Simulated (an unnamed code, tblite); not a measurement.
Cost and result up the ladder for Ge₂₄H₃₂, a nanocrystal cut from cubic germanium (56 atoms). Charge 0, multiplicity 1. Geometry: r2SCAN-D4/def2-SVP.

```xyz
56

Ge    0.011    4.584   -1.239
Ge    4.836    0.450    0.987
Ge    1.710   -1.562    3.592
Ge   -2.863    2.869    0.915
Ge   -1.997   -0.183    3.278
Ge    0.891    1.531    1.163
Ge    0.991    1.047   -2.781
Ge    1.833   -2.015   -0.371
Ge   -1.899   -0.671   -0.660
Ge   -2.741    2.412   -3.036
Ge   -1.044   -3.736    1.794
Ge   -0.859   -4.045   -2.731
Ge    3.212    2.255    1.043
Ge   -0.513    3.508    0.879
Ge   -0.388    3.029   -3.066
Ge    0.361    0.438    3.275
Ge    4.179   -1.366   -0.487
Ge    1.301   -3.095    1.748
Ge   -3.393    1.791    3.028
Ge   -3.275    1.328   -0.925
Ge   -2.416   -1.755    1.460
Ge    0.453   -0.027   -0.662
Ge    1.463   -3.511   -2.260
Ge   -2.323   -2.114   -2.574
H    -0.893    5.822   -1.421
H     1.475    5.065   -1.253
H     6.184    1.016    0.493
H     5.054   -0.092    2.411
H     1.320   -2.237    4.925
H     3.207   -1.201    3.666
H    -3.735    4.132    0.724
H    -2.318   -0.887    4.619
H     2.486    1.427   -2.800
H     0.748    0.054   -3.936
H    -3.599    3.685   -3.190
H    -3.066    1.480   -4.220
H    -1.383   -4.369    3.161
H    -1.332   -4.787    0.703
H    -1.345   -5.140   -1.764
H    -0.948   -4.616   -4.162
H     3.511    3.197    2.228
H     3.370    3.083   -0.250
H    -0.231    4.483    2.049
H    -0.053    3.718   -4.410
H     0.619    1.440    4.427
H     5.063   -2.600   -0.206
H     4.459   -0.926   -1.940
H     2.193   -4.350    1.901
H    -3.138    2.763    4.199
H    -4.881    1.387    3.060
H    -4.764    0.905   -0.913
H    -3.915   -2.141    1.464
H     2.058   -2.824   -3.508
H     2.256   -4.817   -2.037
H    -2.130   -1.260   -3.846
H    -3.797   -2.570   -2.549
```

The unnamed code on 11 threads of AMD EPYC 7R13 on a shared host and a whole NVIDIA H100 80GB HBM3; xTB runs through tblite. Times are rough, summed over both states, and most runs start from the orbitals of an earlier one. PBE0-D4/def2-SVP serves as the yardstick here, not as an exact answer. The other state is a doublet.

The xTB rows come from tblite. Single mean-field runs in def2-SVP are fitted with def2-universal-jkfit. HOMO above LUMO, or a gap near zero within one spin, warns that the state may not be the lowest or that an electron is smeared out.

Raw xTB energies of ions are shifted by several eV.

```json
{"level": "GFN1-xTB", "functions": "280", "wall time": "–", "vertical IE (eV)": "12.96", "difference from PBE0-D4/def2-SVP (eV)": "5.20", "remarks": "–"}
{"level": "GFN2-xTB", "functions": "248", "wall time": "–", "vertical IE (eV)": "11.24", "difference from PBE0-D4/def2-SVP (eV)": "3.49", "remarks": "–"}
{"level": "PBE-D4/def2-SVP (with forces)", "functions": "928", "wall time": "23 s", "vertical IE (eV)": "7.30", "difference from PBE0-D4/def2-SVP (eV)": "-0.46", "remarks": "gap within one spin near zero (+1 doublet)"}
{"level": "PBE0-D4/def2-SVP", "functions": "928", "wall time": "60 s", "vertical IE (eV)": "7.76", "difference from PBE0-D4/def2-SVP (eV)": "0.00", "remarks": "–"}
{"level": "BHLYP-D4/def2-SVP (with forces)", "functions": "928", "wall time": "75 s", "vertical IE (eV)": "8.06", "difference from PBE0-D4/def2-SVP (eV)": "0.30", "remarks": "–"}
```
